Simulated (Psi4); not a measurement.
H6Al2O2, singlet, geometry from GFN2-xTB (such geometries of metal compounds can be far from the true shape); SVWN/6-31G* run with Psi4.

Input for Psi4:
```
memory 2 GB

molecule {
0 1
Al    1.36847946    0.15965929    0.00308650
Al   -1.36847946   -0.15965929   -0.00308650
O    -0.14081808    1.20708910   -0.00529499
H    -0.25165723    2.15719961   -0.00946273
H     2.06409913    0.24681461    1.37200260
H     2.07156492    0.23568967   -1.36267493
O     0.14081808   -1.20708910    0.00529499
H     0.25165723   -2.15719961    0.00946273
H    -2.07156492   -0.23568967    1.36267493
H    -2.06409913   -0.24681461   -1.37200260
}

set {
  basis 6-31g*
}

energy('svwn')
print_variables()
```

It wrote (shortened):

```
   => Loading Basis Set <=

    Name: 6-31G*
    Role: ORBITAL
    Keyword: BASIS

         ---------------------------------------------------------
                                   SCF
               by Justin Turney, Rob Parrish, Andy Simmonett
                          and Daniel G. A. Smith
                              RKS Reference
         ---------------------------------------------------------

  ==> Geometry <==

    Molecular point group: ci
    Full point group: Ci

    Geometry (in Angstrom), charge = 0, multiplicity = 1:

       Center              X                  Y                   Z               Mass
    ------------   -----------------  -----------------  -----------------  -----------------
         AL           1.368479460000     0.159659290000     0.003086500000    26.981538530000
         AL          -1.368479460000    -0.159659290000    -0.003086500000    26.981538530000
         O           -0.140818080000     1.207089100000    -0.005294990000    15.994914619570
         H           -0.251657230000     2.157199610000    -0.009462730000     1.007825032230
         H            2.064099130000     0.246814610000     1.372002600000     1.007825032230
         H            2.071564920000     0.235689670000    -1.362674930000     1.007825032230
         O            0.140818080000    -1.207089100000     0.005294990000    15.994914619570
         H            0.251657230000    -2.157199610000     0.009462730000     1.007825032230
         H           -2.071564920000    -0.235689670000     1.362674930000     1.007825032230
         H           -2.064099130000    -0.246814610000    -1.372002600000     1.007825032230

  Running in ci symmetry.

  Rotational constants: A =      0.26221  B =      0.13227  C =      0.09542 [cm^-1]
  Rotational constants: A =   7860.76555  B =   3965.49472  C =   2860.72563 [MHz]
  Nuclear repulsion =  228.029195236286654

  Charge       = 0
  Multiplicity = 1
  Electrons    = 48
  Nalpha       = 24
  Nbeta        = 24

  ==> Algorithm <==

  SCF Algorithm Type is DF.
  DIIS enabled.
  MOM disabled.
  Fractional occupation disabled.
  Guess Type is SAD.
  Energy threshold   = 1.00e-06
  Density threshold  = 1.00e-06
  Integral threshold = 1.00e-12

  ==> Primary Basis <==

  Basis Set: 6-31G*
    Blend: 6-31G*
    Number of shells: 40
    Number of basis functions: 80
    Number of Cartesian functions: 80
    Spherical Harmonics?: false
    Max angular momentum: 2

  ==> DFT Potential <==

   => LibXC <=
[...]
   @DF-RKS iter   3:  -636.72623062531670   -1.73151e+00   2.23724e-03 DIIS/ADIIS
   @DF-RKS iter   4:  -636.73387505462608   -7.64443e-03   5.81453e-04 DIIS/ADIIS
   @DF-RKS iter   5:  -636.73440791090331   -5.32856e-04   1.29593e-04 DIIS/ADIIS
   @DF-RKS iter   6:  -636.73443604329225   -2.81324e-05   2.52988e-05 DIIS
   @DF-RKS iter   7:  -636.73443691195325   -8.68661e-07   3.55389e-06 DIIS
   @DF-RKS iter   8:  -636.73443693309105   -2.11378e-08   4.98831e-07 DIIS
  Energy and wave function converged.

  ==> Post-Iterations <==

   Electrons on quadrature grid:
      Ntotal   =   47.9998124542 ; deviation = -1.875e-04

    Orbital Energies [Eh]
    ---------------------

    Doubly Occupied:

[...]
    Virtual:

[...]
    Final Occupation by Irrep:
             Ag    Au
    DOCC [    12,   12 ]
    NA   [    12,   12 ]
    NB   [    12,   12 ]

  @DF-RKS Final Energy:  -636.73443693309105

   => Energetics <=

    Nuclear Repulsion Energy =            228.0291952362866539
    One-Electron Energy =               -1339.5233575446586656
    Two-Electron Energy =                 529.2748482171648448
    DFT Exchange-Correlation Energy =     -54.5151228418837732
    Empirical Dispersion Energy =           0.0000000000000000
    VV10 Nonlocal Energy =                  0.0000000000000000
    Total Energy =                       -636.7344369330910467

Computation Completed

Properties will be evaluated at   0.000000,   0.000000,   0.000000 [a0]

Properties computed using the SCF density matrix

 Multipole Moments:

 ------------------------------------------------------------------------------------
     Multipole            Electronic (a.u.)      Nuclear  (a.u.)        Total (a.u.)
 ------------------------------------------------------------------------------------

 L = 1.  Multiply by 2.5417464519 to convert [e a0] to [Debye]
 Dipole X            :          0.0000000            0.0000000            0.0000000
 Dipole Y            :          0.0000000           -0.0000000           -0.0000000
 Dipole Z            :          0.0000000            0.0000000            0.0000000
 Magnitude           :                                                    0.0000000

 ------------------------------------------------------------------------------------

  Variable Map:
  ----------------------------------------------------------------------------
[...]
  Array Variable Map:
  ----------------------------------------------------------------------------
[...]
[...]
```
